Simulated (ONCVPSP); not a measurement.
Ho: ONCV pseudisation with LDA (Perdew-Wang 92), scalar-relativistic reference atom.

Input for ONCVPSP 4.0.1:

```
# ATOM AND REFERENCE CONFIGURATION
# atsym  z   nc   nv     iexc    psfile
  Ho 67.00    9    5  -001012      upf
#
#   n    l    f
    1    0    2.00
    2    0    2.00
    2    1    6.00
    3    0    2.00
    3    1    6.00
    3    2   10.00
    4    0    2.00
    4    1    6.00
    4    2   10.00
    4    3   11.00
    5    0    2.00
    5    1    6.00
    5    2    0.50
    6    0    1.50
#
# PSEUDOPOTENTIAL AND OPTIMIZATION
# lmax
    3
#
#   l,   rc,      ep,       ncon, nbas, qcut
    0    2.30    0.00    4    9    6.60
    1    0.55    0.00    4    7   17.30
    2    4.00    0.00    3    8    3.40
    3    1.05    0.00    4    9   18.20
#
# LOCAL POTENTIAL
# lloc, lpopt,  rc(5),   dvloc0
    4    4    0.40    0.00
#
# VANDERBILT-KLEINMAN-BYLANDER PROJECTORs
# l, nproj, debl
    0    2    2.00
    1    3    1.70
    2    1    1.30
    3    2    3.40
#
# MODEL CORE CHARGE
# icmod, fcfact, rcfact
    0    0.00    0.00
#
# LOG DERIVATIVE ANALYSIS
# epsh1, epsh2, depsh
   -3.00    5.00    0.02
#
# OUTPUT GRID
# rlmax, drl
    6.00    0.01
#
# TEST CONFIGURATIONS
# ncnf
    4
# nvcnf
#   n    l    f
    5
    4    3   11.00
    5    0    2.00
    5    1    6.00
    5    2    0.00
    6    0    2.00
#
    5
    4    3   11.00
    5    0    2.00
    5    1    6.00
    5    2    0.00
    6    0    1.00
#
    5
    4    3   11.00
    5    0    2.00
    5    1    6.00
    5    2    0.00
    6    0    0.00
#
    5
    4    3   12.00
    5    0    2.00
    5    1    6.00
    5    2    0.00
    6    0    0.00
#
```

Command:

```bash
oncvpsp.x < Ho.dat > Ho.out
```

Output (shortened: citation, most of the input echo, consistency checks and plot data are left out):

```
[... start of the log left out ...]
         0.00010     0.00272      154.30

Calculating optimized projector #   2

 for l=   3

    Fraction of norm inside rc  0.053599
    Optimizing pswf for qcut=  18.19 a_B^-1,  ecut= 165.50 Ha
    Residual kinetic energy error=  8.50D-07 Ha

    Energy error per electron        Cutoff
         Ha          eV             Ha
         0.01000     0.27211      106.00
         0.00100     0.02721      126.25
         0.00010     0.00272      141.96
         0.00001     0.00027      153.64

Construct Vanderbilt / Kleinmman-Bylander projectors

B matrix Hermiticity error, ll=   0
   1   2    1.4069E-04

  Orthonormal projector coefficients  3.6662E+01  1.8235E+00

B matrix Hermiticity error, ll=   1
   1   2    1.7397E-04
   1   3   -3.1750E-04
   2   3    8.6015E-05

  Orthonormal projector coefficients -5.3413E+02  7.9700E+01  2.3672E+01

B matrix Hermiticity error, ll=   3
   1   2   -7.2892E-04

  Orthonormal projector coefficients -1.9491E+01 -1.0136E+01
oncvpsp: lschvkbb ERROR   2   1 100
```

The run stopped because the bound-state solver with the separable projectors failed.

The run took about 3.6 s on one core of a shared server CPU.
